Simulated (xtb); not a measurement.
xtb input (GFN2-xTB) for GaF3 as a triplet (`--uhf 2`), an excited spin state; the ground state is a closed-shell, trigonal planar singlet:

```bash
xtb mol.xyz --gfn 2 --ohess tight --chrg 0 --uhf 2
```
mol.xyz:
```
4

Ga     0.03745612     0.03487763     0.01692785
F     -1.48620205    -0.92581654     0.04436404
F     -0.00558390     1.57835240    -0.67148361
F      1.47498766    -0.68055169     0.63198716
```

Output:

```
-----------------------------------------------------------
     |                   =====================                   |
     |                           x T B                           |
     |                   =====================                   |
     |                         S. Grimme                         |
     |          Mulliken Center for Theoretical Chemistry        |
     |                    University of Bonn                     |
      -----------------------------------------------------------

   xtb is free software: you can redistribute it and/or modify it under
   the terms of the GNU Lesser General Public License as published by
   the Free Software Foundation, either version 3 of the License, or
   (at your option) any later version.

   xtb is distributed in the hope that it will be useful,
   but WITHOUT ANY WARRANTY; without even the implied warranty of
   MERCHANTABILITY or FITNESS FOR A PARTICULAR PURPOSE.  See the
   GNU Lesser General Public License for more details.

   Cite this work as:
   * C. Bannwarth, E. Caldeweyher, S. Ehlert, A. Hansen, P. Pracht,
     J. Seibert, S. Spicher, S. Grimme, WIREs Comput. Mol. Sci., 2020, 11,
     e01493. DOI: 10.1002/wcms.1493

   for GFN2-xTB:
   * C. Bannwarth, S. Ehlert and S. Grimme., J. Chem. Theory Comput., 2019,
     15, 1652-1671. DOI: 10.1021/acs.jctc.8b01176
   for GFN1-xTB:
   * S. Grimme, C. Bannwarth, P. Shushkov, J. Chem. Theory Comput., 2017,
     13, 1989-2009. DOI: 10.1021/acs.jctc.7b00118
   for GFN0-xTB:
   * P. Pracht, E. Caldeweyher, S. Ehlert, S. Grimme, ChemRxiv, 2019, preprint.
     DOI: 10.26434/chemrxiv.8326202.v1
   for GFN-FF:
   * S. Spicher and S. Grimme, Angew. Chem. Int. Ed., 2020, 59, 15665-15673.
     DOI: 10.1002/anie.202004239

   for ALPB and GBSA implicit solvation:
   * S. Ehlert, M. Stahn, S. Spicher, S. Grimme, J. Chem. Theory Comput.,
     2021, 17, 4250-4261. DOI: 10.1021/acs.jctc.1c00471

   for ddCOSMO and CPCM-X implicit solvation:
   * M. Stahn, S. Ehlert, S. Grimme, J. Phys. Chem. A,
     2023, XX, XXXX-XXXX. DOI: 10.1021/acs.jpca.3c04382

   for DFT-D4:
   * E. Caldeweyher, C. Bannwarth and S. Grimme, J. Chem. Phys., 2017,
     147, 034112. DOI: 10.1063/1.4993215
   * E. Caldeweyher, S. Ehlert, A. Hansen, H. Neugebauer, S. Spicher,
     C. Bannwarth and S. Grimme, J. Chem. Phys., 2019, 150, 154122.
     DOI: 10.1063/1.5090222
   * E. Caldeweyher, J.-M. Mewes, S. Ehlert and S. Grimme, Phys. Chem. Chem. Phys.
     2020, 22, 8499-8512. DOI: 10.1039/D0CP00502A

   for sTDA-xTB:
   * S. Grimme and C. Bannwarth, J. Chem. Phys., 2016, 145, 054103.
     DOI: 10.1063/1.4959605

   in the mass-spec context:
   * V. Asgeirsson, C. Bauer and S. Grimme, Chem. Sci., 2017, 8, 4879.
[...]

Topologies differ in total number of bonds
Writing topology from bond orders to xtbtopo.mol

molecular dipole:
                 x           y           z       tot (Debye)
 q only:        0.131      -0.141      -0.221
   full:        0.335      -0.268      -0.250       1.260
molecular quadrupole (traceless):
                xx          xy          yy          xz          yz          zz
 q only:       -2.293       1.380       0.673      -2.004       1.316       1.620
  q+dip:       -2.473       1.368       0.741      -2.378       1.570       1.732
   full:       -4.743       3.268       1.646      -3.923       2.345       3.098

           -------------------------------------------------
          |                Geometry Summary                 |
           -------------------------------------------------

      molecular mass/u    :      126.7182755
   center of mass at/Å    :        0.1529046      -0.0984659      -0.0434748
  moments of inertia/u·Å² :        0.5280494E+02   0.1728446E+03   0.2171662E+03
rotational constants/cm⁻¹ :        0.3192434E+00   0.9753057E-01   0.7762548E-01

           -------------------------------------------------
          |               Frequency Printout                |
           -------------------------------------------------
 projected vibrational frequencies (cm⁻¹)
eigval :       -0.00    -0.00    -0.00     0.00     0.00     0.00
eigval :       36.28    40.38   111.93   181.30   255.00   290.10
 reduced masses (amu)
   1: 29.80   2: 38.06   3: 32.27   4: 33.48   5: 36.03   6: 32.22   7: 30.66   8: 38.96
   9: 33.16  10: 27.57  11: 26.55  12: 21.38
 IR intensities (km·mol⁻¹)
   1:  0.02   2:  0.02   3:  0.35   4:  0.36   5:  0.28   6:  0.31   7:  7.45   8:  9.54
   9:  0.78  10:  4.44  11:  4.04  12: 13.92
 Raman intensities (Ä⁴*amu⁻¹)
   1:  0.00   2:  0.00   3:  0.00   4:  0.00   5:  0.00   6:  0.00   7:  0.00   8:  0.00
   9:  0.00  10:  0.00  11:  0.00  12:  0.00
 output can be read by thermo (or use thermo option).
 writing <g98.out> molden fake output.
 recommended (thermochemical) frequency scaling factor: 1.0
           -------------------------------------------------
          |             Thermodynamic Functions             |
           -------------------------------------------------

cs  symmetry found (for desy threshold:  0.10E+00) used in thermo

          ...................................................
          :                      SETUP                      :
          :.................................................:
          :  # frequencies                           6      :
          :  # imaginary freq.                       0      :
          :  linear?                             false      :
          :  only rotor calc.                    false      :
          :  symmetry                               cs      :
          :  rotational number                       1      :
          :  scaling factor                  1.0000000      :
          :  rotor cutoff                   50.0000000 cm⁻¹ :
          :  imag. cutoff                  -20.0000000 cm⁻¹ :
Note: The following floating-point exceptions are signalling: IEEE_DENORMAL
normal termination of xtb
          :.................................................:

    mode    ω/cm⁻¹     T·S(HO)/kcal·mol⁻¹    T·S(FR)/kcal·mol⁻¹   T·S(vib)
   ------------------------------------------------------------------------
       1     36.28    -1.62563 ( 21.71%)    -1.15062 ( 78.29%)    -1.25374
       2     40.38    -1.56248 ( 29.83%)    -1.11905 ( 70.17%)    -1.25134
       3    111.93    -0.96457 ( 96.17%)    -0.81752 (  3.83%)    -0.95894
       4    181.30    -0.69022 ( 99.42%)    -0.67477 (  0.58%)    -0.69013
       5    255.00    -0.50558 ( 99.85%)    -0.57376 (  0.15%)    -0.50568
       6    290.10    -0.43928 ( 99.91%)    -0.53558 (  0.09%)    -0.43936
   ------------------------------------------------------------------------

   temp. (K)  partition function   enthalpy   heat capacity  entropy
                                   cal/mol     cal/K/mol   cal/K/mol   J/K/mol
 298.15  VIB   271.                 2468.662      9.705     17.103
         ROT  0.108E+06              888.752      2.981     26.005
         INT  0.291E+08             3357.414     12.686     43.108
         TR   0.138E+28             1481.254      4.968     40.406
         TOT                        4838.6681    17.6539    83.5135   349.4203

       T/K    H(0)-H(T)+PV         H(T)/Eh          T*S/Eh         G(T)/Eh
   ------------------------------------------------------------------------
    298.15    0.771091E-02    0.979541E-02    0.396799E-01   -0.298845E-01
   ------------------------------------------------------------------------

         :::::::::::::::::::::::::::::::::::::::::::::::::::::
         ::                  THERMODYNAMIC                  ::
         :::::::::::::::::::::::::::::::::::::::::::::::::::::
         :: total free energy         -15.457578098266 Eh   ::
         ::.................................................::
         :: total energy              -15.427693574227 Eh   ::
         :: zero point energy           0.002084503305 Eh   ::
         :: G(RRHO) w/o ZPVE           -0.031969027344 Eh   ::
         :: G(RRHO) contrib.           -0.029884524039 Eh   ::
         :::::::::::::::::::::::::::::::::::::::::::::::::::::

optimized geometry written to: xtbopt.xyz

           -------------------------------------------------
          | TOTAL ENERGY              -15.427693574227 Eh   |
          | TOTAL ENTHALPY            -15.417898162536 Eh   |
          | TOTAL FREE ENERGY         -15.457578098266 Eh   |
          | GRADIENT NORM               0.000250661085 Eh/α |
          | HOMO-LUMO GAP               7.077873967645 eV   |
           -------------------------------------------------

------------------------------------------------------------------------
------------------------------------------------------------------------
 total:
 SCF:
 ANC optimizer:
 analytical hessian:
```
